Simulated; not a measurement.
Basis sets compared for Au(CO)(SiH3) (CH₃AuOSi). Charge 0, multiplicity 1. Geometry PBE-D4/def2-SVP. The program on 4 threads of Intel Xeon Platinum 8488C on a shared host; times are rough, and most runs start from earlier orbitals.

| atom | x (Å) | y (Å) | z (Å) |
| --- | --- | --- | --- |
| Au1 | 0.249 | -0.157 | 0.837 |
| C2 | 0.345 | -0.448 | 2.836 |
| O3 | 0.184 | -0.575 | 3.963 |
| Si4 | -0.128 | 0.227 | -1.499 |
| H5 | 0.149 | -1.007 | -2.324 |
| H6 | 0.755 | 1.327 | -2.039 |
| H7 | -1.555 | 0.632 | -1.774 |

In the def2 sets Au takes a core potential; there is no spin–orbit coupling.

Binding counts from free atoms (Au doublet, C triplet, O triplet, Si triplet, H doublet) in the same basis, without a counterpoise term.

| level | functions | energy (Eh) | HOMO (eV) | LUMO (eV) | binding per atom (eV) | wall time |
| --- | --- | --- | --- | --- | --- | --- |
| PBE-D4/def2-SVP | 93 | -539.9733 | -6.50 | -3.26 | 3.68 | 0.5 s |
| PBE-D4/def2-TZVP | 157 | -540.2195 | -6.56 | -3.34 | 3.68 | 0.8 s |
| r2SCAN-D4/def2-TZVP | 157 | -540.4233 | -6.77 | -3.18 | 3.62 | 1.4 s |
| PBE0-D4/def2-SVP | 93 | -539.9469 | -7.40 | -2.39 | 3.54 | 0.75 s |
| PBE0-D4/def2-TZVP | 157 | -540.1922 | -7.43 | -2.42 | 3.55 | 0.95 s |

Estimate the rows for PBE-D4/def2-TZVPD, r2SCAN-D4/def2-TZVPD, PBE0-D4/def2-TZVPD.


```
               level  functions  energy (Eh)  HOMO (eV)  LUMO (eV)  binding per atom (eV)  wall time
   PBE-D4/def2-TZVPD        190    -540.2205      -6.57      -3.38                   3.68      1.1 s
r2SCAN-D4/def2-TZVPD        190    -540.4241      -6.77      -3.22                   3.62      1.8 s
  PBE0-D4/def2-TZVPD        190    -540.1930      -7.43      -2.46                   3.55      1.4 s
```
